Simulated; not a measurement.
A set of 12 reactions (hydrogenolysis), with CCSD(T)/CBS values in kJ/mol:

```json
{"reaction": "`[SiH3][SiH2]I` + H₂ → `[SiH3]I` + SiH₄", "ΔE": "-13.3"}
{"reaction": "`C[SiH]1[O][Al]1[OH]` + H₂ → `C[SiH]1[O][AlH]1` + H₂O", "ΔE": "113.1"}
{"reaction": "`CS[SiH2][SiH2]S` + H₂ → `CS[SiH2][SiH3]` + H₂S", "ΔE": "41.2"}
{"reaction": "`C[SiH2][Ga]([F])[Cl]` + H₂ → `[F][Ga]([SiH3])[Cl]` + CH₄", "ΔE": "-24.9"}
{"reaction": "`C[O][Al]([OH])[Cl]` + H₂ → `[OH][AlH][Cl]` + CH₃OH", "ΔE": "108.3"}
{"reaction": "`O[B-]1(O)OC=CC=[O+]1` + H₂ → `C=COB(O)O` + `C=O`", "ΔE": "-2.4"}
{"reaction": "`CC(C)CO` + H₂ → `CCCO` + CH₄", "ΔE": "-60.7"}
{"reaction": "`CC1=CC1C` + H₂ → `CC1=CC1` + CH₄", "ΔE": "-59.6"}
{"reaction": "`C[SiH2][B](C)[AlH2]` + H₂ → `CB[SiH2]C` + `[AlH3]`", "ΔE": "-40.7"}
{"reaction": "`[SiH3][SiH]1C=CS1` + H₂ → `C1=CS[SiH2]1` + SiH₄", "ΔE": "-13.5"}
{"reaction": "`C=C([SiH3])CF` + H₂ → `C=C(C)[SiH3]` + H–F", "ΔE": "-107.8"}
{"reaction": "`O=C1C[SiH]1[SiH3]` + H₂ → `O=C1C[SiH2]1` + SiH₄", "ΔE": "-6.4"}
```

Gas-phase electronic energies from the program, PBE0-D4/def2-TZVP geometries. CCSD(T)/CBS adds triple-zeta CCSD(T) − MP2 to the extrapolated MP2 energy (def2 sets, frozen cores). This one scheme is used for every species. Functionals use def2-TZVPP. B3LYP here is the variant with VWN-RPA as its local correlation; programs differ in this. Elements past krypton have def2 core potentials. For Ga, I outer-core shells are correlated without core-valence functions, which leaves a few kJ/mol of doubt a bond. Scalar relativity is left out up to krypton. Each species was taken in one conformer, which may not be the lowest.

Q: Give the mean, mean absolute and largest difference (level minus CCSD(T)/CBS, kJ/mol) for: r2SCAN-D4, PBE0-D4, B3LYP-D4, ωB97X-V, ωB97M-V, r2SCAN, B3LYP, SCS-MP2/def2-TZVPP, CCSD/def2-TZVPP, CCSD(T)/def2-TZVPP, SCS-MP2/def2-QZVPP, HF/CBS(def2), MP2/CBS(def2), CCSD/CBS(def2). (Best estimate.)

A: The calculation gave: 
| level | mean | mean absolute | largest |
| --- | --- | --- | --- |
| r2SCAN-D4 | 7.1 | 7.7 | 32.5 |
| PBE0-D4 | 3.4 | 6.6 | 21.1 |
| B3LYP-D4 | 0.7 | 3.6 | 12.0 |
| ωB97X-V | -0.9 | 5.0 | 13.9 |
| ωB97M-V | -1.1 | 4.6 | 10.6 |
| r2SCAN | 5.3 | 6.7 | 29.9 |
| B3LYP | -9.3 | 11.1 | -19.5 |
| SCS-MP2/def2-TZVPP | -4.1 | 5.8 | -11.1 |
| CCSD/def2-TZVPP | -7.3 | 7.4 | -14.7 |
| CCSD(T)/def2-TZVPP | -1.8 | 2.7 | -7.1 |
| SCS-MP2/def2-QZVPP | -3.2 | 4.7 | -8.8 |
| HF/CBS(def2) | -26.1 | 26.9 | -46.7 |
| MP2/CBS(def2) | 4.4 | 5.6 | 12.4 |
| CCSD/CBS(def2) | -5.5 | 5.5 | -13.5 |

The largest T1 diagnostic in the set is 0.017, for `O[B-]1(O)OC=CC=[O+]1` (customary mark 0.02).

CCSD(T)/CBS is a level of theory with its own doubt, and the functionals carry their triple-zeta basis error, so these figures describe this set and don't rank the functionals.

Wall times of runs on species here (2 to 15 atoms): PBE0-D4/def2-TZVPP single point (33 runs), 0.05 to 10 s each on 2 to 4 threads, plus one NVIDIA H100 GPU for one of the runs; B97M-V/def2-TZVPP single point (23 runs), 0.15 to 14 s each on 2 to 4 threads; CCSD(T)/def2-QZVPP single point (10 runs), 0.15 s to 3.2 min each on 2 threads; wB97M-V/def2-TZVPP single point (33 runs), 0.15 to 33 s each on 2 to 4 threads, plus one NVIDIA H100 GPU for one of the runs; MP2/def2-QZVPP single point (23 runs), 6.5 to 88 s each on 2 to 4 threads, plus one NVIDIA H100 GPU for 2 of the runs; PBE0-D4/def2-TZVP vibrational analysis (23 runs), 0.15 s to 3 min each on 2 to 4 threads, plus one NVIDIA H100 GPU for one of the runs. They ran on various AMD EPYC, Arm Neoverse and Intel Xeon processors (where recorded). Some hosts and some GPUs were shared with other jobs. The program was a development build.
